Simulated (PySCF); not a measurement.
PySCF input:

```python
from pyscf import gto, scf, dft

mol = gto.M(
    atom='''
    Be   -0.16099011   -0.75330412   -0.36115324
    Cl    1.23338061    0.37934056   -1.10525381
    Cl   -1.19550058   -0.20209253    1.19023104
    ''',
    basis='def2-tzvpd',
    charge=-1,
    spin=1,
    verbose=4,
)

mf = dft.UKS(mol, xc='m062x').density_fit(auxbasis='def2-universal-jkfit')
mf.grids.level = 4
mf.conv_tol = 1e-9
mf.max_cycle = 100
mf.max_memory = 1500
mf.kernel()
if not mf.converged:
    mf = mf.newton()
    mf.kernel(mf.make_rdm1())
for _ in range(2):
    mo, _, stable, _ = mf.stability(return_status=True)
    if stable:
        break
    mf.kernel(mf.make_rdm1(mo, mf.mo_occ))
mf.analyze()
```

**Question.** Which total energy does the run end on?

**Answer.** -935.30154 Eh (M06-2X/def2-TZVPD).
